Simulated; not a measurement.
Molecular dynamics of Th32N

Input:

```yaml
accuracy: low
crystal:
  lattice:
    - [10.16, 0.0, 0.0]
    - [0.0, 10.16, 0.0]
    - [0.0, 0.0, 10.16]
  atoms:
    - { symbol: Th, position: [0.42586959, 0.01763071, 0.00122273] }
    - { symbol: Th, position: [0.77165768, 0.2652124, -0.01444108] }
    - { symbol: Th, position: [0.78249218, 0.00821918, 0.21656851] }
    - { symbol: Th, position: [0.03840332, -0.00365748, 0.01404104] }
    - { symbol: Th, position: [0.21153759, 0.25314298, 0.05723603] }
    - { symbol: Th, position: [0.52786079, 0.50316472, 0.02039587] }
    - { symbol: Th, position: [0.77164717, 0.74735223, -0.01567213] }
    - { symbol: Th, position: [0.26201349, -0.04361464, 0.27221383] }
    - { symbol: Th, position: [0.52712726, 0.24007529, 0.20729907] }
    - { symbol: Th, position: [0.74627293, 0.5058941, 0.28893368] }
    - { symbol: Th, position: [0.52999201, -0.00931539, 0.48828885] }
    - { symbol: Th, position: [0.72496255, 0.21164186, 0.53442699] }
    - { symbol: Th, position: [0.70097775, 0.00217327, 0.81614165] }
    - { symbol: Th, position: [-0.02220233, 0.50868401, -0.00903427] }
    - { symbol: Th, position: [0.2307257, 0.74655253, 0.01083844] }
    - { symbol: Th, position: [-0.05099771, 0.29364593, 0.27497486] }
    - { symbol: Th, position: [0.22490346, 0.52809488, 0.21923801] }
    - { symbol: Th, position: [0.51899268, 0.77159133, 0.21723299] }
    - { symbol: Th, position: [0.01984518, 0.03738317, 0.45908876] }
    - { symbol: Th, position: [0.27611239, 0.23678446, 0.40931658] }
    - { symbol: Th, position: [0.47258387, 0.49902995, 0.4877791] }
    - { symbol: Th, position: [0.74368265, 0.7967743, 0.53015035] }
    - { symbol: Th, position: [0.26918296, 0.01730071, 0.69728502] }
    - { symbol: Th, position: [0.47091343, 0.28443394, 0.76119281] }
    - { symbol: Th, position: [0.78603511, 0.50743746, 0.71721888] }
    - { symbol: Th, position: [-0.03700711, 0.72522954, 0.28681933] }
    - { symbol: Th, position: [0.0861227, 0.45419167, 0.54090422] }
    - { symbol: Th, position: [0.24909055, 0.74409266, 0.48661808] }
    - { symbol: Th, position: [0.00780779, 0.16391198, 0.75323348] }
    - { symbol: Th, position: [0.22037849, 0.50152444, 0.80955689] }
    - { symbol: Th, position: [0.47929864, 0.72158806, 0.75044253] }
    - { symbol: Th, position: [0.03468374, 0.77988102, 0.72446483] }
    - { symbol: "N", position: [0.62505609, 0.61166152, 0.60869596] }
basis:
  ecutwfc: 200.0
kpoints:
  mp_grid: { grid: [1, 1, 1] }
hamiltonian:
  xc: pbesol
scf:
  occupations: { method: fermi_dirac, width: 0.05 }
  lower_state_search: "off"
  max_iter: 60
md:
  timestep: 1
  n_steps: 200
  ensemble: nvt_langevin
  temperature: 600.0
  initial_velocities: maxwell_boltzmann
  seed: 849644
  friction: 0.05
```

Run as:

```bash
$ dft run input.yaml --threads 4 --pin off --max-ram 10240MiB --backend cpu --events-out ev --progress --plain --runs-dir out
```

It starts from a partly relaxed structure (largest force component 0.29 eV/Å).

Output, in part (step lines):

```
md step     0: t =     0.00 fs  T =   581.8 K  F+E_penalty+E_count = -418102.04245568 eV  E_kin = 2.481792 eV  (9 SCF iters)
md step     1: t =     1.00 fs  T =   575.9 K  F+E_penalty+E_count = -418102.04770124 eV  E_kin = 2.456588 eV  (7 SCF iters)
md step     2: t =     2.00 fs  T =   588.9 K  F+E_penalty+E_count = -418102.05185177 eV  E_kin = 2.512163 eV  (7 SCF iters)
md step     3: t =     3.00 fs  T =   652.9 K  F+E_penalty+E_count = -418102.05389828 eV  E_kin = 2.785173 eV  (7 SCF iters)
md step     4: t =     4.00 fs  T =   663.0 K  F+E_penalty+E_count = -418102.05257749 eV  E_kin = 2.828217 eV  (7 SCF iters)
md step     5: t =     5.00 fs  T =   701.3 K  F+E_penalty+E_count = -418102.04792763 eV  E_kin = 2.991248 eV  (5 SCF iters)
md step     6: t =     6.00 fs  T =   716.7 K  F+E_penalty+E_count = -418102.04063348 eV  E_kin = 3.057346 eV  (5 SCF iters)
md step     7: t =     7.00 fs  T =   680.8 K  F+E_penalty+E_count = -418102.03105954 eV  E_kin = 2.904151 eV  (5 SCF iters)
[... lines left out ...]
```

The steps, from the saved trajectory:

```tsv
time (fs)	T (K)	potential energy less start (eV)
0	582	0.000
6	717	0.002
12	725	0.091
18	708	0.215
24	684	0.336
30	584	0.425
36	474	0.465
42	516	0.487
48	459	0.543
54	562	0.632
60	517	0.699
66	562	0.680
72	584	0.686
78	665	0.796
84	563	0.905
90	679	0.929
96	791	0.990
102	685	1.046
108	682	1.115
114	563	1.195
120	608	1.286
126	620	1.342
132	494	1.324
138	556	1.344
144	589	1.422
150	602	1.501
156	684	1.566
162	710	1.645
168	544	1.707
174	541	1.745
180	416	1.770
186	504	1.725
192	567	1.716
198	545	1.670
```

All steps were run. A run of 0.2 ps of so small a system gives no equilibrium averages. The plane-wave cutoff is below what these datasets need, so energies and pressures aren't converged. Limits of this set-up: coarse k mesh, odd electron count without spin, a small cell, in which the defect meets its images, a typed lattice constant that wasn't relaxed here, low accuracy level.

Mean squared displacements from the first frame to the last, about the centre of mass: Th 0.03 Å², N 0.05 Å².

Last frame:

```xyz
33
Lattice="10.1600 0.0000 0.0000 0.0000 10.1600 0.0000 0.0000 0.0000 10.1600" Properties=species:S:1:pos:R:3
Th 4.437 0.303 0.136
Th 8.008 2.779 -0.197
Th 8.095 0.001 2.189
Th 0.391 -0.179 -0.016
Th 2.075 2.496 0.630
Th 5.407 5.136 0.364
Th 7.827 7.620 -0.313
Th 2.593 -0.525 2.783
Th 5.514 2.539 1.999
Th 7.643 5.115 2.991
Th 5.351 0.093 4.904
Th 7.272 2.205 5.291
Th 7.111 -0.127 8.251
Th -0.277 5.366 -0.122
Th 2.466 7.609 0.036
Th -0.575 3.044 2.721
Th 2.395 5.367 2.350
Th 5.260 7.979 2.307
Th 0.237 0.357 4.751
Th 2.957 2.365 4.331
Th 4.990 5.070 4.961
Th 7.483 8.006 5.167
Th 2.722 0.076 7.085
Th 4.773 2.829 7.791
Th 7.886 4.952 7.295
Th -0.266 7.366 2.808
Th 0.761 4.658 5.577
Th 2.520 7.494 5.170
Th 0.084 1.678 7.603
Th 2.246 5.022 8.259
Th 4.841 7.396 7.556
Th 0.177 7.705 7.502
N 6.230 6.215 6.374
```

Time of the run: 5.3 min on 4 threads of Intel(R) Xeon(R) Platinum 8259CL CPU @ 2.50GHz (Skylake/Cascade Lake) (shared host), peak memory 0.72 GiB.
